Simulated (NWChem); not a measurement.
AlNH₆O; SMILES of its parts N.[OH][AlH2]

```xyz
9

Al    -0.7041     0.2886    -0.0595
H     -1.6966     0.1637     1.2093
H     -1.3332     0.3330    -1.5470
O      0.8490     1.0920     0.1946
H      0.9392     2.0539     0.2655
N      0.3058    -1.5114    -0.0368
H      0.2839    -2.0457    -0.9153
H      0.0663    -2.1471     0.7354
H      1.2688    -1.1648     0.1114
```
Atoms are numbered in this order, from 1.

Computed with NWChem. The geometry was optimised at PBE-D3(BJ)/def2-SVP. Vzz is the largest principal value of the second derivative of the potential at the nucleus (NWChem prints the opposite sign); η is the asymmetry. Non-relativistic.

```json
[
 {"level": "PBE0/cc-pVTZ", "Vzz Al1 (a.u.)": "0.708", "η Al1": "0.29", "Vzz O4 (a.u.)": "1.404", "η O4": "0.43", "Vzz N6 (a.u.)": "-0.618", "η N6": "0.09"},
 {"level": "PBE0/def2-TZVP", "Vzz Al1 (a.u.)": "0.746", "η Al1": "0.34", "Vzz O4 (a.u.)": "1.406", "η O4": "0.42", "Vzz N6 (a.u.)": "-0.626", "η N6": "0.09"},
 {"level": "Hartree-Fock/def2-TZVP", "Vzz Al1 (a.u.)": "0.767", "η Al1": "0.27", "Vzz O4 (a.u.)": "1.492", "η O4": "0.38", "Vzz N6 (a.u.)": "-0.690", "η N6": "0.10"},
 {"level": "Hartree-Fock/cc-pVTZ", "Vzz Al1 (a.u.)": "0.752", "η Al1": "0.25", "Vzz O4 (a.u.)": "1.484", "η O4": "0.38", "Vzz N6 (a.u.)": "-0.684", "η N6": "0.10"}
]
```
